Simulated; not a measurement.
Effect of the nuclear size on the actinium ion Ac3+, [Rn]. All-electron calculation, Dirac Kohn-Sham, relativistic LDA (MacDonald-Vosko exchange, VWN5 correlation), spin-unpolarised, spherical densities, finite nucleus; Fermi nuclear charge, rms radius 5.6697 fm. Program: a radial shooting solver on a logarithmic mesh with Libxc functionals. The rms radius is varied about that value; shifts are against it.

rms radius (fm)  total energy shift (eV)  density at nucleus (e/bohr^3)  1s1/2 shift (meV)  2s1/2 shift (meV)  5p1/2 shift (meV)  6s1/2 shift (meV)  6p1/2 shift (meV)  6p3/2 shift (meV)  7s1/2 (empty) shift (meV)
4.9837                             -59.5                      5.095e+06             -23100              -3770             -0.737              -10.5              0.224              0.993                      -2.35
5.4599                             -18.6                      4.858e+06              -7220              -1180             -0.232              -3.29              0.070              0.310                     -0.734
5.6697                                 0                      4.763e+06              0.000              0.000              0.000              0.000              0.000              0.000                      0.000
6.0666                              36.1                      4.597e+06              14000               2290              0.456               6.39             -0.134             -0.602                       1.42
6.6562                              91.8                      4.379e+06              35700               5810               1.17               16.3             -0.340              -1.53                       3.62

Slopes of the eigenvalues against <r^2> in GHz/fm^2, as finite differences over the two radii next to the reference (eigenvalue slopes, not the field-shift constants of lines): 1s1/2 735000, 2s1/2 120000, 5p1/2 23.8, 6s1/2 335, 6p1/2 -7.06, 6p3/2 -31.6, 7s1/2 (empty) 74.6.

Time and hardware: 5 timed runs behind this took 0.17 s of wall time each, on one thread of Arm Neoverse V2. The hosts were shared, so the times are rough.
